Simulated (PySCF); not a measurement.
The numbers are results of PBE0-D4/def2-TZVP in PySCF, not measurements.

```python
import json, numpy as np
from pyscf import gto, dft
from fastk import lowrank_exchange
atoms = """
C     -1.482206     0.278401    -0.489067
S     -0.466156    -1.226861    -0.554217
Si     1.376333    -0.431429     0.087067
Cl     2.125710     0.967954    -1.226534
H     -1.496524     0.697411     0.516809
H     -2.493460    -0.016803    -0.766093
H     -1.118892     1.019218    -1.199995
H      1.231341     0.275726     1.381103
H      2.323843    -1.563623     0.169682
"""
def scf(charge, spin, dm0=None):
    mol = gto.M(atom=atoms, basis='def2-tzvp', ecp={}, charge=charge, spin=spin, verbose=4, max_memory=3780)
    mf = dft.KS(mol, xc='pbe0').density_fit(auxbasis="def2-universal-jkfit")
    mf.disp = 'd4'
    mf.grids.level = 3
    mf.conv_tol = 1e-8
    mf.max_cycle = 60
    mf.kernel(dm0)
    if not mf.converged:
        mf = mf.newton().run(mf.mo_coeff, mf.mo_occ).undo_soscf()
    return mf
mf = scf(0, 0)
lowrank_exchange(mf)  # same exchange matrices as the stock routine, built faster for response steps
e, occ = np.ravel(mf.mo_energy), np.ravel(mf.mo_occ)
ev = 27.211386245988
occupied, empty = np.sort(e[occ > 0]) * ev, np.sort(e[occ == 0]) * ev
print("highest occupied levels (eV):", np.round(occupied[-6:], 3))
print("lowest empty levels (eV):", np.round(empty[:6], 3))
res = dict(converged=bool(mf.converged), energy=mf.e_tot, dispersion=float(mf.get_dispersion()) if mf.do_disp() else 0.0, nlc=bool(mf.do_nlc()), nao=mf.mol.nao, cycles=mf.cycles,
           occupied=occupied[-8:].tolist(), empty=empty[:8].tolist(), dipole=mf.dip_moment().tolist(), s2=float(mf.spin_square()[0]),
           mulliken=mf.mulliken_pop(verbose=3)[1].tolist(), meta_lowdin=mf.mulliken_meta(verbose=3)[1].tolist())
mf.grids = dft.gen_grid.Grids(mf.mol).set(level=1).build()  # coarser grid for the response steps
for singlet, n in ((True, 6), (False, 3)):
    td = mf.TDA(); td.singlet = singlet; td.nstates = n; td.conv_tol = 1e-4; td.kernel(); td.analyze(verbose=3)
    res["singlets" if singlet else "triplets"] = dict(e=(td.e * ev).tolist(), converged=np.ravel(td.converged).tolist(), f=td.oscillator_strength().tolist() if singlet else None)
dm = mf.make_rdm1()
res["vertical"] = []
for charge, spin in [(1, 1)]:
    ion = scf(charge, spin, np.array([dm / 2, dm / 2]) if dm.ndim == 2 else dm.sum(0))
    res["vertical"].append(dict(charge=charge, spin=spin, energy=ion.e_tot, converged=bool(ion.converged), s2=float(ion.spin_square()[0]), homo=float(np.ravel(ion.mo_energy)[np.ravel(ion.mo_occ) > 0].max() * ev)))
json.dump(res, open("result.json", "w"))
```

Output (fastk is a local helper that only speeds up exchange builds; the second block of atomic charges is the meta-Löwdin one):

```
nuclear repulsion = 274.546096246525
number of shells = 70
number of NR pGTOs = 275
number of NR cGTOs = 172
basis = def2-tzvp
ecp = {}

******** <class 'pyscf.df.df_jk.DFRKS'> ********
method = DFRKS
initial guess = minao
damping factor = 0
level_shift factor = 0
DIIS = <class 'pyscf.scf.diis.CDIIS'>
diis_start_cycle = 1
diis_space = 8
diis_damp = 0
SCF conv_tol = 1e-08
SCF conv_tol_grad = None
SCF max_cycles = 60
direct_scf = False
XC library pyscf.dft.libxc version 7.1.2
    S. Lehtola, C. Steigemann, M. J. T. Oliveira, and M. A. L. Marques,  SoftwareX 7, 1–5 (2018)
XC functionals = pbe0
    C. Adamo and V. Barone,  J. Chem. Phys. 110, 6158 (1999)
    M. Ernzerhof and G. E. Scuseria,  J. Chem. Phys. 110, 5029 (1999)
radial grids:
    Treutler-Ahlrichs [JCP 102, 346 (1995); DOI:10.1063/1.469408] (M4) radial grids

becke partition: Becke, JCP 88, 2547 (1988); DOI:10.1063/1.454033
grids dens level: 3
symmetrized grids: False
small_rho_cutoff = 0
Initial guess from minao.
tot grids = 120104
******** <class 'pyscf.df.df.DF'> ********
auxbasis = def2-universal-jkfit
Calc dispersion correction with DFTD4.
Parameters: xc=pbe0, atm=True
init E= -1188.81794325723
  HOMO = -0.292212154881756  LUMO = -0.0511253650865271  gap/eV = 6.56031
cycle= 1 E= -1188.64680148223  delta_E= 0.171  |g|= 0.295  |ddm|= 2.21
  HOMO = -0.244065546523153  LUMO = -0.000181639881759162  gap/eV = 6.63642
cycle= 2 E= -1188.64397603849  delta_E= 0.00283  |g|= 0.316  |ddm|= 0.544
  HOMO = -0.266244653928215  LUMO = -0.000522180394720666  gap/eV = 7.23068
cycle= 3 E= -1188.66903453303  delta_E= -0.0251  |g|= 0.0473  |ddm|= 0.287
  HOMO = -0.270102918243911  LUMO = -0.00418753476147201  gap/eV = 7.23593
cycle= 4 E= -1188.66955670965  delta_E= -0.000522  |g|= 0.0169  |ddm|= 0.0485
  HOMO = -0.268790860717701  LUMO = -0.0028974241702465  gap/eV = 7.23533
cycle= 5 E= -1188.66963472233  delta_E= -7.8e-05  |g|= 0.00326  |ddm|= 0.016
  HOMO = -0.269057400796552  LUMO = -0.00296021644368896  gap/eV = 7.24087
cycle= 6 E= -1188.66963668166  delta_E= -1.96e-06  |g|= 0.00143  |ddm|= 0.00316
  HOMO = -0.269018026650791  LUMO = -0.00299372044921918  gap/eV = 7.23889
cycle= 7 E= -1188.6696372073  delta_E= -5.26e-07  |g|= 0.000281  |ddm|= 0.00103
  HOMO = -0.269000193337288  LUMO = -0.00297096405654385  gap/eV = 7.23902
cycle= 8 E= -1188.66963722678  delta_E= -1.95e-08  |g|= 5.39e-05  |ddm|= 0.000243
  HOMO = -0.268999899238324  LUMO = -0.00297246190864371  gap/eV = 7.23898
cycle= 9 E= -1188.66963722755  delta_E= -7.76e-10  |g|= 1.42e-05  |ddm|= 5.01e-05
  HOMO = -0.269001942802561  LUMO = -0.00297337078805971  gap/eV = 7.23901
Extra cycle  E= -1188.66963722756  delta_E= -4.77e-12  |g|= 1.36e-05  |ddm|= 2.25e-05
converged SCF energy = -1188.66963722756
highest occupied levels (eV): [-10.981 -10.431  -9.758  -9.002  -8.676  -7.32 ]
lowest empty levels (eV): [-0.081  0.506  0.66   1.292  1.743  2.409]
Calc dispersion correction with DFTD4.
Parameters: xc=pbe0, atm=True
Dipole moment(X, Y, Z, Debye): -1.22788,  0.48006,  0.83958
 ** Mulliken atomic charges  **
charge of    0C =     -0.35619
charge of    1S =     -0.17780
charge of    2Si =      0.32975
charge of    3Cl =     -0.24610
charge of    4H =      0.15010
charge of    5H =      0.15490
charge of    6H =      0.15862
charge of    7H =     -0.01067
charge of    8H =     -0.00261
 ** Mulliken atomic charges  **
charge of    0C =     -0.40481
charge of    1S =     -0.14633
charge of    2Si =      0.61759
charge of    3Cl =     -0.30796
charge of    4H =      0.13265
charge of    5H =      0.14651
charge of    6H =      0.13745
charge of    7H =     -0.09586
charge of    8H =     -0.07924
tot grids = 36584

******** <class 'pyscf.tdscf.rks.TDA'> for <class 'pyscf.df.df_jk.DFRKS'> ********
nstates = 6 singlet
deg_eia_thresh = 1.000e-03
wfnsym = None
conv_tol = 0.0001
eigh lindep = 1e-12
eigh level_shift = 0
eigh max_cycle = 100

Excitation energies (eV)
[5.68145902 6.52357918 6.68117455 7.33226606 7.38720377 7.51013011]

** Singlet excitation energies and oscillator strengths **
Excited State   1:      5.68146 eV    218.23 nm  f=0.0065
Excited State   2:      6.52358 eV    190.06 nm  f=0.0176
Excited State   3:      6.68117 eV    185.57 nm  f=0.0285
Excited State   4:      7.33227 eV    169.09 nm  f=0.0309
Excited State   5:      7.38720 eV    167.84 nm  f=0.0161
Excited State   6:      7.51013 eV    165.09 nm  f=0.0064

******** <class 'pyscf.tdscf.rks.TDA'> for <class 'pyscf.df.df_jk.DFRKS'> ********
nstates = 3 triplet
deg_eia_thresh = 1.000e-03
wfnsym = None
conv_tol = 0.0001
eigh lindep = 1e-12
eigh level_shift = 0
eigh max_cycle = 100

Excitation energies (eV)
[5.19639864 5.92357469 6.0368165 ]

** Triplet excitation energies and oscillator strengths **
Excited State   1:      5.19640 eV    238.60 nm  f=0.0000
Excited State   2:      5.92357 eV    209.31 nm  f=0.0000
Excited State   3:      6.03682 eV    205.38 nm  f=0.0000

nuclear repulsion = 274.546096246525
number of shells = 70
number of NR pGTOs = 275
number of NR cGTOs = 172
basis = def2-tzvp
ecp = {}

******** <class 'pyscf.df.df_jk.DFUKS'> ********
method = DFUKS
initial guess = minao
damping factor = 0
level_shift factor = 0
DIIS = <class 'pyscf.scf.diis.CDIIS'>
diis_start_cycle = 1
diis_space = 8
diis_damp = 0
SCF conv_tol = 1e-08
SCF conv_tol_grad = None
SCF max_cycles = 60
direct_scf = False
number electrons alpha = 29  beta = 28
XC library pyscf.dft.libxc version 7.1.2
    S. Lehtola, C. Steigemann, M. J. T. Oliveira, and M. A. L. Marques,  SoftwareX 7, 1–5 (2018)
XC functionals = pbe0
    C. Adamo and V. Barone,  J. Chem. Phys. 110, 6158 (1999)
    M. Ernzerhof and G. E. Scuseria,  J. Chem. Phys. 110, 5029 (1999)
radial grids:
    Treutler-Ahlrichs [JCP 102, 346 (1995); DOI:10.1063/1.469408] (M4) radial grids

becke partition: Becke, JCP 88, 2547 (1988); DOI:10.1063/1.454033
grids dens level: 3
symmetrized grids: False
small_rho_cutoff = 0
tot grids = 120104
******** <class 'pyscf.df.df.DF'> ********
auxbasis = def2-universal-jkfit
Calc dispersion correction with DFTD4.
Parameters: xc=pbe0, atm=True
init E= -1188.66876299856
  alpha nocc = 29  HOMO = -0.269000098114816  LUMO = -0.00297285322585496
  beta  nocc = 28  HOMO = -0.318842537892439  LUMO = -0.26900009811482

WARN: HOMO -0.269000098114816 >= LUMO -0.26900009811482

cycle= 1 E= -1188.27052691734  delta_E= 0.398  |g|= 0.257  |ddm|= 0.548
  alpha nocc = 29  HOMO = -0.503809736495167  LUMO = -0.287550850519768
  beta  nocc = 28  HOMO = -0.512357981135034  LUMO = -0.502201068142005
  HOMO = -0.503809736495  LUMO = -0.502201068142  gap/eV = 0.04377
cycle= 2 E= -1188.0044805705  delta_E= 0.266  |g|= 0.618  |ddm|= 0.962
  alpha nocc = 29  HOMO = -0.547779955413105  LUMO = -0.224088691133851
  beta  nocc = 28  HOMO = -0.530879430459901  LUMO = -0.449756737908697
  HOMO = -0.53087943046  LUMO = -0.449756737909  gap/eV = 2.20746
cycle= 3 E= -1188.30837252731  delta_E= -0.304  |g|= 0.151  |ddm|= 0.834
  alpha nocc = 29  HOMO = -0.527667986210713  LUMO = -0.211795533494392
  beta  nocc = 28  HOMO = -0.502316290254726  LUMO = -0.432744835409064
  HOMO = -0.502316290255  LUMO = -0.432744835409  gap/eV = 1.89314
cycle= 4 E= -1188.32021341807  delta_E= -0.0118  |g|= 0.0569  |ddm|= 0.114
  alpha nocc = 29  HOMO = -0.51067980452022  LUMO = -0.211735677137774
  beta  nocc = 28  HOMO = -0.500836270884367  LUMO = -0.42220493778213
  HOMO = -0.500836270884  LUMO = -0.422204937782  gap/eV = 2.13967
cycle= 5 E= -1188.32269106226  delta_E= -0.00248  |g|= 0.0184  |ddm|= 0.056
  alpha nocc = 29  HOMO = -0.508679233030641  LUMO = -0.214751540062398
  beta  nocc = 28  HOMO = -0.504685760716764  LUMO = -0.420568124595615
  HOMO = -0.504685760717  LUMO = -0.420568124596  gap/eV = 2.28896
cycle= 6 E= -1188.32293780572  delta_E= -0.000247  |g|= 0.00844  |ddm|= 0.0207
  alpha nocc = 29  HOMO = -0.508121432609246  LUMO = -0.214845325697354
  beta  nocc = 28  HOMO = -0.505911485968813  LUMO = -0.420175186134404
  HOMO = -0.505911485969  LUMO = -0.420175186134  gap/eV = 2.33300
cycle= 7 E= -1188.32298754291  delta_E= -4.97e-05  |g|= 0.0023  |ddm|= 0.00871
  alpha nocc = 29  HOMO = -0.507640324217468  LUMO = -0.215117607898534
  beta  nocc = 28  HOMO = -0.506121384450297  LUMO = -0.420119225400288
  HOMO = -0.50612138445  LUMO = -0.4201192254  gap/eV = 2.34024
cycle= 8 E= -1188.32299573037  delta_E= -8.19e-06  |g|= 0.00103  |ddm|= 0.00509
  alpha nocc = 29  HOMO = -0.507546240750486  LUMO = -0.215095160177341
  beta  nocc = 28  HOMO = -0.506167006011609  LUMO = -0.420103262696063
  HOMO = -0.506167006012  LUMO = -0.420103262696  gap/eV = 2.34191
cycle= 9 E= -1188.32299772901  delta_E= -2e-06  |g|= 0.000468  |ddm|= 0.00233
  alpha nocc = 29  HOMO = -0.507556872250073  LUMO = -0.215078506128528
  beta  nocc = 28  HOMO = -0.506203634607201  LUMO = -0.420097276681389
  HOMO = -0.506203634607  LUMO = -0.420097276681  gap/eV = 2.34307
cycle= 10 E= -1188.32299873262  delta_E= -1e-06  |g|= 0.000267  |ddm|= 0.00223
  alpha nocc = 29  HOMO = -0.507602705134559  LUMO = -0.21507298870727
  beta  nocc = 28  HOMO = -0.506243180575177  LUMO = -0.420105060311194
  HOMO = -0.506243180575  LUMO = -0.420105060311  gap/eV = 2.34394
cycle= 11 E= -1188.32299899261  delta_E= -2.6e-07  |g|= 0.000158  |ddm|= 0.00111
  alpha nocc = 29  HOMO = -0.50761254085002  LUMO = -0.215064916183124
  beta  nocc = 28  HOMO = -0.506242908565596  LUMO = -0.420097959908428
  HOMO = -0.506242908566  LUMO = -0.420097959908  gap/eV = 2.34412
cycle= 12 E= -1188.32299908892  delta_E= -9.63e-08  |g|= 6.16e-05  |ddm|= 0.000865
  alpha nocc = 29  HOMO = -0.507611081883633  LUMO = -0.215062100579608
  beta  nocc = 28  HOMO = -0.50623838869991  LUMO = -0.420093548551975
  HOMO = -0.5062383887  LUMO = -0.420093548552  gap/eV = 2.34412
cycle= 13 E= -1188.32299909904  delta_E= -1.01e-08  |g|= 3.63e-05  |ddm|= 0.000201
  alpha nocc = 29  HOMO = -0.507622088808551  LUMO = -0.215064224908335
  beta  nocc = 28  HOMO = -0.506246782185654  LUMO = -0.420096845954269
  HOMO = -0.506246782186  LUMO = -0.420096845954  gap/eV = 2.34426
cycle= 14 E= -1188.32299910265  delta_E= -3.61e-09  |g|= 1.42e-05  |ddm|= 0.000138
  alpha nocc = 29  HOMO = -0.507618786290376  LUMO = -0.215060925477356
  beta  nocc = 28  HOMO = -0.506244228488056  LUMO = -0.42009298909171
  HOMO = -0.506244228488  LUMO = -0.420092989092  gap/eV = 2.34429
Extra cycle  E= -1188.32299910319  delta_E= -5.45e-10  |g|= 9.95e-06  |ddm|= 4.26e-05
converged SCF energy = -1188.32299910319  <S^2> = 0.75570252  2S+1 = 2.0056944
```

Cost: roughly 110 core-seconds.
